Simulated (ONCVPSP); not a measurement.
**PBE ONCV dataset for radon (Rn), fully relativistic all-electron reference.**

```json
{
  "Element": "Rn",
  "Generator": "ONCVPSP 4.0.1",
  "Type": "optimised norm-conserving Vanderbilt (ONCV)",
  "Functional": "PBE",
  "Relativity": "fully relativistic",
  "Frozen core": "[Kr] 4d10 4f14 5s2",
  "Valence charge": "24",
  "Reference configuration": "5p6 5d10 6s2 6p5.75 (charge +0.25)",
  "Partial waves": "6s: rc 1.70 bohr, ncon 3, nbas 8, qcut 4.8 1/bohr, 2 projectors, debl 2.5 Ha; 5p+6p: rc 1.15 bohr, ncon 3, nbas 7, qcut 13.8 1/bohr, 2 projectors; 5d: rc 1.15 bohr, ncon 4, nbas 9, qcut 10.7 1/bohr, local",
  "Local potential": "the d channel",
  "Core correction": "none"
}
```

Open shells are filled in proportion to 2j + 1.

**Question.** Is a potential produced?

**Answer.** No. ONCVPSP 4.0.1 stopped with "ERROR pspot: first pseudo wave function has node, program will stop": the optimised pseudo-wave of the first projector has a node, so the radial equation cannot be inverted for a potential. It happened in the s channel.

Timing: the ONCVPSP run behind this lasted 0.28 s of wall time on one thread (processor not recorded).
